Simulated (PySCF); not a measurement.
Si(H)(Cl)(vinyl)(NH2) (C2H6ClNSi), SMILES N[SiH](C=C)Cl. Heavy atoms are numbered as in [SiH:1]([NH2:2])([Cl:3])[CH:4]=[CH2:5]. Hydrogens are named by the atom that carries them.

The structure is a stationary point at PBE0-D3(BJ)/def2-SVP. Other conformers were not sampled.

All values below come from PBE/def2-TZVP run with PySCF.

ESP charges are fitted to the potential on shells at 1.4 to 2.0 van der Waals radii. Atomic charges (e), one atom of each kind:

| atom | IAO | meta-Löwdin | Mulliken | ESP fit |
|---|---|---|---|---|
| Si1 (SiH) | 1.01 | 0.85 | 0.46 | 0.42 |
| N2 (NH2) | -0.83 | -0.71 | -0.56 | -0.92 |
| Cl3 | -0.35 | -0.33 | -0.26 | -0.21 |
| C4 (CH) | -0.45 | -0.37 | -0.23 | -0.11 |
| C5 (CH2) | -0.26 | -0.21 | -0.22 | -0.40 |
| H on Si1 | -0.13 | -0.10 | -0.03 | -0.05 |
| H on N2 | 0.28 | 0.24 | 0.23 | 0.39 |
| H on C4 | 0.16 | 0.13 | 0.12 | 0.13 |
| H on C5 | 0.16 | 0.13 | 0.13 | 0.18 |

Computed Mayer and Wiberg (Löwdin basis) orders of the bonds:
| bond | Mayer | Wiberg |
|---|---|---|
| Si1–N2 | 1.23 | 1.58 |
| Si1–Cl3 | 1.12 | 1.73 |
| Si1–C4 | 1.01 | 1.12 |
| C4–C5 | 1.93 | 2.22 |
